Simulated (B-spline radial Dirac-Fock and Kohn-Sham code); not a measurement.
**Electron momentum distribution of Ra⁵⁸⁺: Compton profiles**

System: the Ra⁵⁸⁺ ion in the configuration 1s2 2s2 2p6 3s2 3p6 3d10 4s2.

Level of theory: the impulse approximation on Dirac-Fock densities; a radial atomic solver. pz is in atomic units of momentum; subshell profiles are per electron, for a selection of subshells; open shells are spread over both j values by their weights.

| pz | J total | J 2s1/2 | J 2p1/2 | J 4s1/2 |
| --- | --- | --- | --- | --- |
| 0 | 0.9647 | 0.0284 | 0.0137 | 0.101 |
| 0.4 | 0.9623 | 0.0283 | 0.0137 | 0.100 |
| 0.5 | 0.9610 | 0.0283 | 0.0137 | 0.0995 |
| 0.6 | 0.9594 | 0.0283 | 0.0137 | 0.0989 |
| 0.8 | 0.9554 | 0.0283 | 0.0137 | 0.0972 |
| 1 | 0.9504 | 0.0283 | 0.0137 | 0.0951 |
| 1.2 | 0.9443 | 0.0282 | 0.0137 | 0.0926 |
| 1.4 | 0.9373 | 0.0282 | 0.0137 | 0.0897 |
| 1.6 | 0.9295 | 0.0281 | 0.0137 | 0.0865 |
| 1.8 | 0.9210 | 0.0281 | 0.0137 | 0.0830 |
| 2 | 0.9118 | 0.0280 | 0.0137 | 0.0793 |
| 2.5 | 0.8865 | 0.0278 | 0.0137 | 0.0693 |
| 3 | 0.8594 | 0.0275 | 0.0137 | 0.0590 |
| 4 | 0.8048 | 0.0269 | 0.0137 | 0.0399 |
| 5 | 0.7558 | 0.0261 | 0.0137 | 0.0259 |
| 7 | 0.6790 | 0.0241 | 0.0136 | 0.0148 |
| 10 | 0.5722 | 0.0204 | 0.0135 | 0.0136 |
| 15 | 0.3745 | 0.0137 | 0.0127 | 0.00437 |
| 20 | 0.2370 | 0.00808 | 0.0114 | 0.00166 |
| 30 | 0.1036 | 0.00221 | 0.00775 | 0.00101 |
| 40 | 0.05062 | 0.000819 | 0.00457 | 0.000223 |
| 60 | 0.01698 | 0.000672 | 0.00140 | 5.16e-05 |
| 100 | 0.003994 | 0.000302 | 0.000170 | 2.75e-05 |

J(0) = 0.9647. The 4s1/2 subshell gives the largest part, 21 %.

Mean momentum ⟨p⟩ by subshell (a.u.): 1s1/2 102, 2s1/2 36.6, 2p1/2 47.6, 2p3/2 39.3, 3s1/2 18.8, 3p1/2 22.2, 3p3/2 19.9, 3d3/2 23.7, 3d5/2 22.9, 4s1/2 11.8.

Values without a named source are computed, but for edge energies of neutral atoms, which are taken from tables.
